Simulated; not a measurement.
Born–Oppenheimer molecular dynamics of C2H9NOSi2 (15 atoms, charge 0, multiplicity 1). It starts at the highest image of a converged band. Of that band: Neighbouring images differ by up to 2.6 eV, so the band resolves the path poorly. A vibrational analysis at the climbing image gives one clearly imaginary mode, 2109i cm⁻¹: a first-order saddle point.

Method: RKS B3LYP/STO-3G.

- ensemble: NVE (velocity Verlet)
- time step: 0.5 fs
- steps asked: 200
- starting velocities drawn for: 100 K
- seed: 11380

First frame:

```xyz
15
Properties=species:S:1:pos:R:3
C -2.187 0.749 1.775
N -1.321 -0.186 1.310
Si -0.948 -0.675 -0.427
O -1.560 -2.252 -0.722
Si 1.283 -0.421 -0.842
C 1.919 1.259 -0.281
H -2.791 1.360 1.029
H -1.404 -0.013 2.504
H -1.777 0.188 -1.251
H -0.975 -2.870 -0.153
H 1.538 -0.572 -2.259
H 2.030 -1.458 -0.163
H 2.995 1.354 -0.477
H 1.763 1.409 0.795
H 1.413 2.078 -0.807
```

Question: What does the run give?

Answer: The run went to its last step.

* steps done: 200
* time covered: 100 fs
* mean temperature over the second half: 714 K
* spread of the potential energy over the second half: 25.8 meV per atom
* mean potential energy of the second half above the start: -69.0 meV per atom

The conserved energy stayed within 1.4 meV per atom of its start (net change -0.066 meV per atom), so there is no drift, though single steps change it by up to 23 meV in the whole system, a sign of fast motions only just resolved. The system heated up, since it started high on the potential surface and ran downhill. A run of 0.1 ps of so small a system gives no equilibrium averages. The orbitals stay closed-shell, which can raise the energy where a bond breaks towards radicals; this wasn't checked here. Limits of this set-up: minimal basis.

Question: What happens to the structure?

Answer: The step under study would form N2–H8 and break C1–H8. These pairs go: N2–H8 1.21 → 1.17 Å, C1–H8 1.31 → 2.30 Å. In the last frame they stand as after the step (other bonds may differ from the relaxed reactants and products). It ends as one piece, C2H9NOSi2. Pairs count as bonded within 1.25 times the sum of covalent radii (0.12 Å more for H–H). The details hang on the random start.

Question: How do temperature and energy run in time?

Answer: 
```
time (fs)  T (K)  potential energy less start (eV)  conserved less start (meV/atom)
      0.0    100                             0.000                             0.00
      3.0     56                             0.075                             0.07
      6.0     68                             0.053                             0.03
      9.0     68                             0.054                             0.07
     12.0    238                            -0.230                             0.16
     15.0    959                            -1.444                            -0.10
     18.0   1275                            -1.981                            -0.41
     21.0    538                            -0.735                             0.07
     24.0    340                            -0.409                            -0.36
     27.0    888                            -1.337                            -0.87
     30.0    809                            -1.191                            -0.02
     33.0    869                            -1.293                            -0.10
     36.0    332                            -0.379                             0.70
     39.0    592                            -0.831                            -0.31
     42.0    637                            -0.901                             0.02
     45.0   1310                            -2.047                            -0.86
     48.0    631                            -0.895                            -0.20
     51.0    288                            -0.314                             0.10
     54.0    782                            -1.148                            -0.15
     57.0   1181                            -1.820                            -0.29
     60.0    647                            -0.918                             0.06
     63.0    446                            -0.583                            -0.17
     66.0    459                            -0.603                             0.03
     69.0    866                            -1.291                            -0.24
     72.0    915                            -1.371                            -0.07
     75.0    743                            -1.085                            -0.31
     78.0    586                            -0.824                            -0.49
     81.0    503                            -0.676                             0.09
     84.0   1098                            -1.688                            -0.68
     87.0    808                            -1.193                            -0.24
     90.0    646                            -0.918                            -0.06
     93.0    563                            -0.779                            -0.04
     96.0    807                            -1.191                            -0.19
     99.0    799                            -1.175                            -0.01
```

Run time: 7.5 min on 1 thread of AMD EPYC 9R45 96-Core Processor (Zen 5) (shared host), peak memory 0.14 GiB.
